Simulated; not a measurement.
TaC₈⁺, relaxed as a singlet with RKS PBE-D4/def2-SVP, starting from the GFN2-xTB geometry. Force threshold 0.02 eV/Å.

In the def2 sets Ta takes a core potential; there is no spin–orbit coupling. The restricted singlet is unstable towards broken spin symmetry in Hartree–Fock (as tested in another run); at PBE-D4/def2-SVP this wasn't settled. The structure comes from a short search, and lower isomers may exist.

Start:

Cartesian coordinates in Å:
```
Ta -0.886 1.416 3.327
C 0.516 -0.378 1.088
C -0.290 0.076 -2.046
C 1.357 -1.132 -1.091
C -0.978 0.789 0.196
C -0.952 0.631 -1.061
C -0.460 0.550 1.469
C 1.168 -1.006 0.204
C 0.525 -0.946 -2.087
```

```json
{"step": "1", "energy (eV)": "-9810.0633", "largest force component (eV/Å)": "3.140", "SCF passes": "100"}
{"step": "2", "energy (eV)": "-9810.3181", "largest force component (eV/Å)": "0.552", "SCF passes": "55"}
{"step": "3", "energy (eV)": "-9810.3506", "largest force component (eV/Å)": "0.281", "SCF passes": "50"}
{"step": "4", "energy (eV)": "-9810.3762", "largest force component (eV/Å)": "0.280", "SCF passes": "45"}
{"step": "5", "energy (eV)": "-9810.3892", "largest force component (eV/Å)": "0.259", "SCF passes": "46"}
{"step": "6", "energy (eV)": "-9810.4054", "largest force component (eV/Å)": "0.328", "SCF passes": "53"}
{"step": "7", "energy (eV)": "-9810.4654", "largest force component (eV/Å)": "0.783", "SCF passes": "62"}
{"step": "8", "energy (eV)": "-9810.6949", "largest force component (eV/Å)": "1.526", "SCF passes": "44"}
{"step": "9", "energy (eV)": "-9811.2262", "largest force component (eV/Å)": "2.363", "SCF passes": "41"}
{"step": "10", "energy (eV)": "-9812.1113", "largest force component (eV/Å)": "1.783", "SCF passes": "57"}
{"step": "11", "energy (eV)": "-9812.7379", "largest force component (eV/Å)": "3.084", "SCF passes": "43"}
{"step": "13", "energy (eV)": "-9813.3740", "largest force component (eV/Å)": "0.716", "SCF passes": "38"}
{"step": "15", "energy (eV)": "-9813.4282", "largest force component (eV/Å)": "0.337", "SCF passes": "33"}
{"step": "17", "energy (eV)": "-9813.4733", "largest force component (eV/Å)": "0.803", "SCF passes": "32"}
{"step": "19", "energy (eV)": "-9813.5082", "largest force component (eV/Å)": "0.455", "SCF passes": "33"}
{"step": "21", "energy (eV)": "-9813.5462", "largest force component (eV/Å)": "0.763", "SCF passes": "32"}
{"step": "23 (rejected)", "energy (eV)": "-9813.6387", "largest force component (eV/Å)": "1.199", "SCF passes": "41"}
{"step": "25", "energy (eV)": "-9813.7446", "largest force component (eV/Å)": "0.804", "SCF passes": "35"}
{"step": "27", "energy (eV)": "-9813.7720", "largest force component (eV/Å)": "0.330", "SCF passes": "36"}
{"step": "29", "energy (eV)": "-9813.7765", "largest force component (eV/Å)": "0.175", "SCF passes": "33"}
{"step": "31", "energy (eV)": "-9813.7788", "largest force component (eV/Å)": "0.033", "SCF passes": "29"}
{"step": "33", "energy (eV)": "-9813.7790", "largest force component (eV/Å)": "0.015", "SCF passes": "29"}
```

Force components are those of the run's own axes.

End:

```xyz
9

Ta   -0.203    0.627    2.852
C     0.838   -0.342    1.524
C    -0.222   -0.153   -1.848
C     1.163   -0.979   -0.878
C    -1.351    0.965   -0.002
C    -1.117    0.594   -1.200
C    -1.189    1.074    1.329
C     1.297   -0.858    0.405
C     0.784   -0.929   -2.183
```

Bonds lost: C2–C7 (atoms count from 1). Bonds formed: Ta1–C2 (atoms count from 1).

No frequencies were taken in this run, so the end may be a saddle point.

It took 61 s on 4 threads of Arm Neoverse V1 on a shared host.
